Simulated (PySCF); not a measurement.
Here is a job for PySCF.
```python
from pyscf import gto, scf, solvent

mol = gto.M(
    atom='''
C    -0.937200   -0.047200    0.220700
C    -0.266600    1.191500    0.380400
Si    1.184500   -0.225500    0.228900
C    -0.425600   -0.921000   -0.778100
H    -1.520500   -0.450800    1.038700
H    -0.496800    1.780100    1.257000
H    -0.105900    1.811700   -0.495700
H     2.133600    0.260100   -0.746400
H     1.508200   -0.918300    1.458100
H    -0.295600   -0.537300   -1.784700
H    -0.778000   -1.943200   -0.779000
''',
    basis='6-31g*',
    charge=1,
    spin=0,
    verbose=3,
)

mf = scf.RHF(mol)
mf = mf.PCM()
mf.with_solvent.method = 'IEF-PCM'
mf.with_solvent.eps = 8.93
mf.with_solvent.r_probe = 0.5
mf.kernel()
```

### Question
Estimate the nuclear repulsion energy that PySCF with HF/6-31G*, IEF-PCM(dichloromethane) returns for this input.

### Answer
161.3422 Eh

### Question
Estimate the HOMO energy that HF/6-31G*, IEF-PCM(dichloromethane) returns for this input.

### Answer
-12.70 eV

### Question
What HOMO-LUMO gap does HF/6-31G*, IEF-PCM(dichloromethane) give?

### Answer
12.78 eV

### Question
What Mulliken (on the basis functions themselves) charges in atom order does HF/6-31G*, IEF-PCM(dichloromethane) give?

### Answer
C1 0.00, C2 -0.63, Si3 0.77, C4 -0.63, H5 0.32, H6 0.29, H7 0.31, H8 0.00, H9 -0.02, H10 0.31, H11 0.29

### Question
Estimate the number of basis functions that HF/6-31G*, IEF-PCM(dichloromethane) returns for this input.

### Answer
74

### Question
Give the total energy at the level HF/6-31G*, IEF-PCM(dichloromethane).

### Answer
-406.3617 Eh
